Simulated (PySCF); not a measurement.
This PySCF input asks for the NMR shieldings of SMILES CB(P)CC#N, C3H7BNP; the geometry comes from GFN2-xTB.

```python
import basis_set_exchange as bse
import numpy as np
from pyscf import gto, dft
from pyscf.prop import nmr

atoms = """
C    -1.337574   -1.165118   -0.089617
B    -0.236148   -0.104040    0.276413
P    -0.642635    1.418897    1.300369
C     1.289120   -0.403306   -0.103038
C     1.870308    0.692440   -0.827754
N     2.298748    1.576078   -1.415025
H    -2.292319   -0.995504    0.404830
H    -1.525248   -1.135440   -1.164526
H    -1.022664   -2.185610    0.128000
H    -1.831975    1.783704    0.701631
H     0.140297    2.355294    0.656508
H     1.872687   -0.527116    0.815758
H     1.413015   -1.309793   -0.701277
"""
names = dict.fromkeys(["C", "B", "P", "N", "H"], "pcSseg-1")
basis = {el: gto.basis.parse(bse.get_basis(n, elements=[el], fmt="nwchem")) for el, n in names.items()}
mol = gto.M(atom=atoms, basis=basis, charge=0, verbose=0)
mf = dft.RKS(mol, xc="PBE0")
mf.grids.level = 2
mf.grids.alignment = dft.numint.BLKSIZE   # the property module wants whole blocks of grid points
mf.conv_tol = 1e-9
mf.kernel()

calc = nmr.RKS(mf)   # GIAO
C = mf.mo_coeff
Co = C[:, mf.mo_occ > 0]
resp = mf.gen_response(singlet=True, hermi=2)
def vind(x):   # induced exchange potential for any number of trial vectors
    d = np.einsum("pi,xij,qj->xpq", C, 2 * x.reshape(-1, C.shape[1], Co.shape[1]), Co, optimize=True)
    return np.einsum("xpq,pi,qj->xij", resp(d - d.transpose(0, 2, 1)), C, Co, optimize=True).ravel()
mo1, _ = nmr.rhf.solve_mo1(calc, with_cphf=vind)
sigma = calc.kernel(mo1)
for i, s in enumerate(sigma):   # ppm
    w = np.linalg.eigvalsh((s + s.T) / 2)
    print("%2d %-2s iso %8.1f  s11 %8.1f  s22 %8.1f  s33 %8.1f" % (i, mol.atom_pure_symbol(i), w.mean(), *w))
```

Q: Give the expected output.

A: 
```
 0 C  iso    168.5  s11    146.5  s22    175.1  s33    183.9
 1 B  iso      5.2  s11    -88.5  s22    -18.7  s33    122.8
 2 P  iso    515.1  s11    430.2  s22    500.0  s33    615.2
 3 C  iso    171.0  s11    152.2  s22    176.5  s33    184.4
 4 C  iso     63.9  s11    -56.2  s22    -42.9  s33    290.9
 5 N  iso    -29.1  s11   -202.1  s22   -185.5  s33    300.3
 6 H  iso     30.0  s11     25.8  s22     30.0  s33     34.2
 7 H  iso     30.6  s11     27.2  s22     28.5  s33     36.1
 8 H  iso     30.6  s11     26.6  s22     29.0  s33     36.3
 9 H  iso     29.1  s11     24.6  s22     27.1  s33     35.8
10 H  iso     28.3  s11     22.9  s22     27.3  s33     34.6
11 H  iso     29.4  s11     26.1  s22     27.2  s33     34.8
12 H  iso     29.3  s11     24.9  s22     28.6  s33     34.3
```

These numbers come from an equivalent density-fitted implementation of the same equations, which agrees with the script to about 0.01 ppm for H and up to a few tenths of a ppm for heavy atoms, so last digits may differ.

Size and cost of the density-fitted run: 144 basis functions, 50 s wall time on 1 thread of an Intel Xeon, shared host; peak memory 0.71 GiB.
